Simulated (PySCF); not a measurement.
C2H7Ge2P.
Numbering: `[CH:1]#[C:2][GeH2:3][PH:4][GeH3:5]` (hydrogens: H6 on C1; H7, H8 on Ge3; H9 on P4; H10, H11, H12 on Ge5)

Jobs on this species (12 atoms, 98 electrons) with PySCF (density fitting). Hardware of each: one thread of an Arm Neoverse V1, shared host. Other jobs ran on the host; a repeat could differ by tens of per cent or more. Peak memory is the resident size of the whole Python process, interpreter and libraries included.

```tsv
level and settings	work	basis functions	SCF cycles	wall time	peak memory
KT3/pcSseg-1	shieldings	175	?	?	?
KT2/pcSseg-1	shieldings	175	?	?	?
WP04/pcSseg-1	shieldings	175	?	?	?
PBE/pcSseg-1	shieldings	175	14	30 s	0.87 GiB
B97-D/pcSseg-1	shieldings	175	14	30 s	0.99 GiB
PBE0/6-31G*	shieldings, charges and field gradients	124	11	18 s	0.79 GiB
PBE0-D3(BJ)/def2-SVP, grid level 1	geometry optimisation from a GFN2-xTB start shaken at random	145	80	2.3 min	0.63 GiB
PBE0/STO-3G	shieldings, charges and field gradients	62	12	6.7 s	0.45 GiB
B97-2/pcSseg-1	shieldings	175	12	24 s	1.0 GiB
```

Question: Fill in the missing figures.

Answer: 
- KT3/pcSseg-1; shieldings: 29 s, 0.99 GiB, 13 SCF cycles
- KT2/pcSseg-1; shieldings: 29 s, 0.99 GiB, 13 SCF cycles
- WP04/pcSseg-1; shieldings: 24 s, 1.0 GiB, 12 SCF cycles

Question: What do all jobs in the table cost together?

Answer: About 5.5 min; the longest takes about 42 % of that, and about 21 times as long as the shortest.
